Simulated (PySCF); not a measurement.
Ionisation energy of Th⁵³⁺ by level of theory

Th⁵³⁺ [Kr] 4d1 (2D) → Th⁵⁴⁺ [Kr] (1S), as a difference of total energies. All numbers are calculated (PySCF 2.14, scalar relativity by spin-free X2C-1e, in an uncontracted even-tempered set (18 s from 7.2 bohr⁻², ratio 2.5; 14 p from 9.3 bohr⁻², ratio 2.5; 8 d from 9.3 bohr⁻², ratio 2.5; 4 f from 38 bohr⁻², ratio 2.7; 3 g from 57 bohr⁻², ratio 2.7)). Correlated levels: outer shells: [Ar] 3d10 frozen; virtual orbitals above 40 to 60 times the deepest correlated orbital energy dropped. The calculations carry no spin-orbit coupling.

| method | ionisation energy (eV) |
| --- | --- |
| UHF | 3053.9 |
| PBE | 3057.3 |
| PBE0 | 3056.9 |
| r2SCAN | 3056.2 |
| SCS-MP2 (outer shells) | 3053.8 |

Problem. Estimate what MP2 (outer shells) gives.

Solution. 3053.7 eV, closest to SCS-MP2 (outer shells) among the rows shown.

Problem. Estimate what LDA gives.

Solution. 3057.0 eV, closest to PBE0 among the rows shown.

A first-order spin-orbit estimate (lowest level to lowest level, LS coupling) adds 31.911 eV.

Breit and QED terms and the two-electron picture change are absent.

First order in ζ underestimates the shift of j = l − 1/2 levels at high Z.

For comparison: 3086 ± 5 eV (theoretical estimate listed by NIST; NIST Atomic Spectra Database, ionization energies).
